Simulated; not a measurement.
Species: U+. Configuration: [Rn] 5f3 7s2.

Calculated with a radial shooting solver on a logarithmic mesh with Libxc functionals: Dirac Kohn-Sham, PBE, spin-unpolarised, spherical densities, finite nucleus; open shells fill j = l - 1/2 first; Fermi nuclear charge, rms radius 5.8571 fm.

Energy parts (eV):
| part | energy |
|---|---|
| total | -763679.69 |
| kinetic | 933786.00 |
| electron-nucleus | -1968772.00 |
| Hartree | 284318.29 |
| exchange-correlation | -13011.99 |

Orbitals (lengths in bohr, moments of r in powers of bohr):
orbital  occ.  eigenvalue (eV)       <r^4>      <r^2>
1s1/2       2        -115652.4   1.964e-07  0.0002621
2s1/2       2        -21606.99  0.00002664   0.003861
2p1/2       2        -20857.83  0.00001520   0.002657
2p3/2       4        -17031.16  0.00002871   0.003822
3s1/2       2        -5459.471   0.0009473    0.02497
3p1/2       2        -5113.718   0.0008021    0.02241
3p3/2       4        -4232.100    0.001275    0.02853
3d3/2       4        -3676.065   0.0008071    0.02141
3d5/2       6        -3497.122   0.0009216    0.02304
4s1/2       2        -1396.024     0.01924     0.1158
4p1/2       2        -1239.243     0.01957     0.1155
4p3/2       4        -1009.428     0.02984     0.1430
4d3/2       4        -757.4609     0.03136     0.1425
4d5/2       6        -715.1756     0.03525     0.1513
4f5/2       6        -384.1305     0.03777     0.1453
4f7/2       8        -373.1165     0.03998     0.1496
5s1/2       2        -315.2746      0.3497     0.4993
5p1/2       2        -254.3091      0.4207     0.5427
5p3/2       4        -200.0366      0.6476     0.6728
5d3/2       4        -110.3677       1.112     0.8571
5d5/2       6        -102.3235       1.266     0.9138
6s1/2       2         -54.7655       8.440      2.427
6p1/2       2         -37.1309       13.71      3.043
6p3/2       4         -28.1957       23.51      3.966
5f5/2       3         -10.8363       15.36      2.602
5f7/2       0          -9.9953       17.88      2.779
7s1/2       2          -9.8830       341.9      15.32

The highest occupied level is 7s1/2 at -9.883 eV. The configuration is held as typed, so some empty levels lie below it. The density falls to 0.001 e/bohr^3 at r = 4.98 bohr. The electron density at the nucleus is 6.135e+06 e/bohr^3. Summed over all electrons, <r^2> = 83.98 bohr^2, which gives a Langevin (diamagnetic) susceptibility term of -66.5 x 10^-6 cm^3/mol.

The run behind this took 0.21 s (wall time) on one thread (processor not recorded).
